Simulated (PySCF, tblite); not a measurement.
Isomers of [C6H8FN]- (charge -1 and doublet state), one GFN2-xTB conformer each. Single-point energies are computed at B3LYP/pcH-1 (PySCF, gas phase, no added dispersion term), electronic only. GFN2-xTB treats the open shell by occupation alone, and not every SCF solution was tested for stability.

Problem. Rank them by B3LYP/pcH-1 energy, lowest first (kJ/mol).
A. `[CH3:1][C@H:2]1[CH2:3][CH:4]=[C:5]([F:6])[C:7]1[NH-:8]` (charge -1 and doublet state) with C5–C7–N8–H 0°
B. `[CH2:1]=[CH:2][C:3]([NH-:4])[CH2:5]/[CH:6]=[CH:7]/[F:8]` (charge -1 and doublet state) with C1–C2–C3–N4 4°, C2–C3–N4–H 4°, C2–C3–C5–C6 -75°, C3–C5–C6–C7 -100°

Solution. A (0.0), B (61.4).

GFN2-xTB itself gives, in the same order: 0.0, 122.7. Both levels put the same isomer lowest.

Problem. What happens when harmonic zero-point energies from GFN2-xTB frequencies are added?

Solution. 
```
                 SMILES  ZPE (kJ/mol)  electronic (kJ/mol)  with ZPE (kJ/mol)
C[C@H]1CC=C(F)[C]1[NH-]         324.2                  0.0                0.0
   C=C[C]([NH-])C/C=C/F         315.3                 61.4               52.5
```

The zero-point energies span 8.9 kJ/mol. The order is unchanged.

Wall times with 16 atoms in the input: PySCF (2 runs), 76 to 82 s each. They ran on one thread of Arm Neoverse V1. The times give a sense of scale. The hosts were shared, so the times are rough.
